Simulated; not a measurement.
Results of a calculation; reference values are marked as such.
Trend from Hf3+ to Rn3+: ionisation energy by Delta-SCF between NIST ground configurations, and size. Code: a radial shooting solver on a logarithmic mesh with Libxc functionals. Model: Dirac Kohn-Sham, PBE, spin-unpolarised, spherical densities, point nucleus; open shells are shared between the two j in proportion to 2j + 1.

species	configuration	configuration of the ion	IE (eV)	NIST (eV)	kind	-e(HOMO) (eV)	outermost	<r> outermost (bohr)
Hf3+	[Xe] 4f14 5d1	[Xe] 4f14	32.828	33.37	semi-emp.	26.825 (5d5/2)	5d5/2	1.96
Ta3+	[Xe] 4f14 5d2	[Xe] 4f14 5d1	35.017	35	theory	28.777 (5d5/2)	5d5/2	1.86
W3+	[Xe] 4f14 5d3	[Xe] 4f14 5d2	37.186	38.2	semi-emp.	30.701 (5d5/2)	5d5/2	1.78
Re3+	[Xe] 4f14 5d4	[Xe] 4f14 5d3	39.333	39	theory	32.593 (5d5/2)	5d5/2	1.70
Os3+	[Xe] 4f14 5d5	[Xe] 4f14 5d4	41.455	41	theory	34.452 (5d5/2)	5d5/2	1.63
Ir3+	[Xe] 4f14 5d6	[Xe] 4f14 5d5	43.554	40	theory	36.282 (5d5/2)	5d5/2	1.56
Pt3+	[Xe] 4f14 5d7	[Xe] 4f14 5d6	45.632	43	theory	38.087 (5d5/2)	5d5/2	1.51
Au3+	[Xe] 4f14 5d8	[Xe] 4f14 5d7	47.693	45	theory	39.869 (5d5/2)	5d5/2	1.45
Hg3+	[Xe] 4f14 5d9	[Xe] 4f14 5d8	49.740	48.6	exp.	41.633 (5d5/2)	5d5/2	1.41
Tl3+	[Xe] 4f14 5d10	[Xe] 4f14 5d9	51.776	51.14	exp.	43.380 (5d5/2)	5d5/2	1.36
Pb3+	[Xe] 4f14 5d10 6s1	[Xe] 4f14 5d10	42.693	42.333	exp.	37.469 (6s1/2)	6s1/2	2.10
Bi3+	[Hg]	[Xe] 4f14 5d10 6s1	45.392	45.4	exp.	39.973 (6s1/2)	6s1/2	2.02
Po3+	[Hg] 6p1	[Hg]	34.883	36	theory	29.012 (6p3/2)	6p3/2	2.43
At3+	[Hg] 6p2	[Hg] 6p1	37.425	39.650	semi-emp.	31.168 (6p3/2)	6p3/2	2.32
Rn3+	[Hg] 6p3	[Hg] 6p2	39.928	37	theory	33.269 (6p3/2)	6p3/2	2.22

Reference values: NIST Atomic Spectra Database (exp. = measured, semi-emp. = semi-empirical, theory = theoretical value adopted there). Spin polarisation and multiplet splitting are left out, so open shells lie too high by an amount that depends on their filling. Sharing an open shell by 2j + 1 raises it above the true ground level by a part of the spin-orbit splitting, which enters the differences from NIST.

Beside tabulated values, note that spin-unpolarised runs miss the spin-polarisation part of the exchange energy of open shells.

Timing: 30 timed runs behind this needed 0.22 to 0.26 s of wall time each (median 0.24 s), on one thread (processor not recorded).
